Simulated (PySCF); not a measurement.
Species: C6H9FOSi.
SMILES with atom numbers: `[CH:1]#[C:2][C@@H:3]1[CH2:4][O:5][CH2:6][C@H:7]([F:8])[SiH2:9]1` (hydrogens: H10 on C1; H11 on C3; H12, H13 on C4; H14, H15 on C6; H16 on C7; H17, H18 on Si9)

Level: PBE0/pcSseg-1 and B3LYP/def2-SVPD in PySCF, non-relativistic, on one gas-phase PBE0-D3(BJ)/def2-SVP geometry that isn't relaxed in the solvent. The solvent is an IEF-PCM continuum (cavity from Bondi-type radii × 1.2). Only the electrostatic response of the medium enters.

Gas phase at PBE0/pcSseg-1: HOMO -7.51 eV, LUMO 0.41 eV, dipole 0.99 D.

Problem. What does the continuum do to the energy, the frontier levels and the dipole at PBE0/pcSseg-1 in acetone and acetonitrile?

Solution. 
```tsv
solvent	ε	E(solvent) − E(gas) (kcal/mol)	polarisation term (kcal/mol)	distortion of the solute (kcal/mol)	HOMO (eV)	LUMO (eV)	dipole (D)
acetone	20.49	-5.62	-6.09	0.47	-7.47	0.53	1.06
acetonitrile	35.69	-5.82	-6.32	0.50	-7.47	0.53	1.06
```

Polarisation term: ½ Σ q·V over the induced surface charges. Distortion: the rise of the solute's own energy as its density leaves the gas-phase optimum. From acetone to acetonitrile the lowering changes by a factor 1.04, Onsager's factor (ε − 1)/(2ε + 1) by 1.03 and ε itself by 1.7.

Problem. Which Hirshfeld charges (PBE0/pcSseg-1) respond most in acetone (means over atoms taken as equivalent)?

Solution. 
```csv
atoms,environment,gas (e),solvent (e),change
C1,terminal alkyne carbon,-0.125,-0.138,-0.013
F8,alkyl fluorine,-0.117,-0.130,-0.013
O5,cyclic ether oxygen,-0.134,-0.145,-0.011
H10,alkyne hydrogen,+0.094,+0.102,+0.008
H11,methine hydrogen,+0.053,+0.061,+0.008
H16,methine hydrogen,+0.040,+0.048,+0.008
C2,alkyne carbon,-0.044,-0.051,-0.007
H15,methylene hydrogen,+0.035,+0.041,+0.006
```

Problem. Which Mayer bond orders change most in acetone?

Solution. 
| bond | length (Å) | gas | solvent | change |
| --- | --- | --- | --- | --- |
| C1–C2 | 1.212 | 2.510 | 2.478 | -0.032 |
| C7–F8 | 1.384 | 0.848 | 0.830 | -0.018 |
| C3–H11 | 1.106 | 0.892 | 0.883 | -0.009 |
| C1–H10 | 1.074 | 1.135 | 1.144 | +0.009 |
| C4–O5 | 1.400 | 0.933 | 0.926 | -0.007 |
| O5–C6 | 1.401 | 0.928 | 0.922 | -0.006 |
| C2–C3 | 1.450 | 1.020 | 1.025 | +0.005 |
| C6–C7 | 1.529 | 1.004 | 1.008 | +0.004 |

Gas phase at B3LYP/def2-SVPD: HOMO -7.31 eV, LUMO -0.04 eV, dipole 1.08 D.

Problem. What does the continuum do to the energy, the frontier levels and the dipole at B3LYP/def2-SVPD in acetone?

Solution. 
```
solvent      ε  E(solvent) − E(gas) (kcal/mol)  polarisation term (kcal/mol)  distortion of the solute (kcal/mol)  HOMO (eV)  LUMO (eV)  dipole (D)
acetone  20.49                           -5.59                         -6.20                                 0.61      -7.24       0.07        1.21
```

The atom shares or the degeneracy of the LUMO differ from the gas phase in acetone, so that column needn't follow one orbital.

Problem. How does the static polarisability (B3LYP/def2-SVPD, frozen core, with the continuum's full static response) change?

Solution. 
| medium | isotropic (au) | principal values (au) | ⟨r²⟩ of the electrons (bohr²) |
| --- | --- | --- | --- |
| gas | 100.0 | 80.4, 92.7, 126.8 | 1524.4 |
| acetone | 133.7 | 113.5, 124.2, 163.3 | 1524.8 |

The isotropic value in acetone is 1.34 times the gas-phase one; no cavity-field correction is applied. ⟨r²⟩ is taken about the centre of nuclear charge.

Hardware: one thread of an Arm Neoverse V1 (shared host). Cost: 34 s wall, 1.2 GiB resident at most. This is the whole shielding run at PBE0/pcSseg-1 in acetonitrile, SCF included.
